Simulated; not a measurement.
`[CH3][Hf]([F])([F])[F]` + dimethylamine → `C[N](C)[Hf]([F])([F])[F]` + CH₄  (ligand exchange at the Hf–C bond)

Computed with an electronic-structure code on PBE0-D4/def2-TZVP structures; ΔE is electronic, products minus reactants. CBS: MP2 limit from def2 TZ/QZ plus the TZ coupled-cluster correction, frozen cores. This one scheme is used for every species. DFT in def2-TZVPP. B3LYP here is the variant with VWN-RPA as its local correlation; programs differ in this. Elements past krypton have def2 core potentials. For Hf outer-core shells are correlated without core-valence functions, which leaves a few kJ/mol of doubt a bond. Each species was taken in one conformer, which may not be the lowest.

`[CH3][Hf]([F])([F])[F]`:

```xyz
8

C     1.079   -0.151   -0.371
Hf   -0.985    0.137    0.339
F    -0.852    1.060    1.997
F    -1.868    1.164   -0.996
F    -1.730   -1.602    0.531
H     1.668   -0.733    0.345
H     1.588    0.809   -0.516
H     1.099   -0.684   -1.328
```

`CNC`:

```xyz
10

C     0.309    0.813   -0.839
N     0.672   -0.176    0.149
C    -0.463   -0.653    0.905
H     1.188    1.099   -1.421
H    -0.061    1.711   -0.337
H    -0.477    0.481   -1.540
H     1.137   -0.954   -0.299
H    -0.874    0.167    1.501
H    -0.148   -1.437    1.597
H    -1.283   -1.050    0.282
```

`C[N](C)[Hf]([F])([F])[F]`:

Z-matrix (Å, degrees):
```
Hf
F 1 1.912
N 1 2.009 2 107.5
F 1 1.912 2 114.8 3 119.6
C 1 3.053 2 128.1 3 12.6
C 1 3.057 2 87.0 3 -11.0
F 1 1.916 2 109.2 3 -117.7
H 5 1.098 1 122.2 2 -112.0
H 5 1.094 1 77.8 2 144.6
H 5 1.098 1 125.7 2 41.9
H 6 1.098 1 122.2 2 -127.5
H 6 1.094 1 78.0 2 -23.9
H 6 1.098 1 125.7 2 78.9
```

CH₄:

Z-matrix (Å, degrees):
```
C
H 1 1.090
H 1 1.090 2 109.5
H 1 1.090 2 109.5 3 -120.0
H 1 1.090 2 109.5 3 120.0
```

```json
{"level": "PBE-D4", "ΔE (kcal/mol)": "-26.0"}
{"level": "PBE0-D4", "ΔE (kcal/mol)": "-25.8"}
{"level": "B3LYP", "ΔE (kcal/mol)": "-25.5"}
{"level": "CCSD/def2-TZVPP", "ΔE (kcal/mol)": "-27.0"}
```

Problem. What does CCSD(T)/CBS give? (An estimate is asked.)

Solution. Computed: -26.6 kcal/mol. The listed levels differ from it by 0.6, 0.8, 1.1, -0.4 kcal/mol.

Largest T1 diagnostic among the species: 0.016.

The D4 term adds −1.6 kcal/mol with B3LYP and −0.9 kcal/mol with PBE0; it sums over pairs of atoms, weighted by their polarisabilities, and B3LYP, whose exchange is more repulsive, gets the larger term. Leaving LDA and LC-ωPBE aside and taking each functional with its dispersion term where it has one, the values, not all of them listed here, spread over 1.7 kcal/mol, from BLYP-D4 to ωB97M-V. LDA lies −1.2 kcal/mol from PBE without D4. At CCSD(T), def2-SVP lies −4.5 kcal/mol from the extrapolated value and def2-TZVPP −1.2 kcal/mol.

CCSD(T)/CBS has its own doubt, a few kJ/mol and more with outer-core shells, so smaller differences from it don't rank the levels.

Wall-clock times of runs on species here (5 to 13 atoms): BLYP-D4/def2-TZVPP single point (4 runs), 0.25 to 3.2 s each on 2 to 4 threads, plus one NVIDIA H100 GPU for one of the runs; CCSD(T)/def2-SVP single point (4 runs), 0.2 to 6.5 s each on 2 to 4 threads, plus one NVIDIA H100 GPU for one of the runs; wB97M-V/def2-TZVPP single point (4 runs), 0.9 to 11 s each on 2 to 4 threads, plus one NVIDIA H100 GPU for one of the runs; PBE0-D4/def2-TZVP vibrational analysis (4 runs), 1.7 s to 3.4 min each on 2 to 4 threads, plus one NVIDIA H100 GPU for one of the runs. They ran on AMD EPYC 7R13 or Arm Neoverse V2 (where recorded). Some hosts and some GPUs were shared with other jobs. The program was a development build.
